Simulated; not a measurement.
All-electron atom: Ru+ in [Ar] 3d10 4p6 4d7 4f2 (not the ground configuration).

All-electron calculation, scalar-relativistic Kohn-Sham, PBE, spin-polarised, spherical densities, finite nucleus; open shells are filled with parallel spins first (spin-orbit coupling, left out, can overturn this in heavy ions); Fermi nuclear charge, rms radius 4.4809 fm. Program: a radial shooting solver on a logarithmic mesh with Libxc functionals.

Energy parts (eV):
| part | energy |
|---|---|
| total | -123096.200 |
| kinetic | 127284.927 |
| electron-nucleus | -295733.897 |
| Hartree | 48950.619 |
| exchange-correlation | -3597.849 |

Orbitals (lengths in bohr, moments of r in powers of bohr; <r^-3> diverges for s and p1/2):
orbital  occ.  eigenvalue (eV)      <r>   <r^-3>   <1/r>     <r^2>
1s down     1        -21971.77  0.03344        -   45.87  0.001510
1s up       1        -21971.77  0.03344        -   45.87  0.001510
2s up       1        -3187.372   0.1457        -   10.37   0.02501
2s down     1        -3186.845   0.1457        -   10.37   0.02501
2p up       3        -2858.224   0.1270     3000   10.06   0.01969
2p down     3        -2857.827   0.1269     3001   10.06   0.01968
3s up       1        -588.2244   0.4024        -   3.597    0.1854
3s down     1        -587.9458   0.4024        -   3.596    0.1853
3p up       3        -480.0253   0.4027    515.6   3.425    0.1885
3p down     3        -479.7073   0.4026    515.4   3.425    0.1884
3d up       5        -305.9332   0.3836    69.50   3.198    0.1761
3d down     5        -305.4401   0.3835    69.48   3.198    0.1759
4p up       3         -75.1705    1.094    83.78   1.234     1.364
4p down     3         -72.6327    1.092    84.55   1.237     1.361
4d up       5         -30.7320    1.388    7.377  0.9514     2.264
4d down     2         -28.2180    1.402    7.327  0.9462     2.319
4f up       2          -3.3306    6.055  0.02205  0.1987     42.16

The highest occupied level is 4f up at -3.331 eV. The spin density at the nucleus is -0.5924 e/bohr^3 (1s -0.0309, 2s -0.9921, 3s 0.4306). The density falls to 0.001 e/bohr^3 at r = 5.39 bohr. Spin moment in Bohr magnetons: 5. Summed over all electrons, <r^2> = 111.9 bohr^2, which gives a Langevin (diamagnetic) susceptibility term of -88.6 x 10^-6 cm^3/mol.

Timing: the calculation behind this took 0.18 s on one thread (processor not recorded).
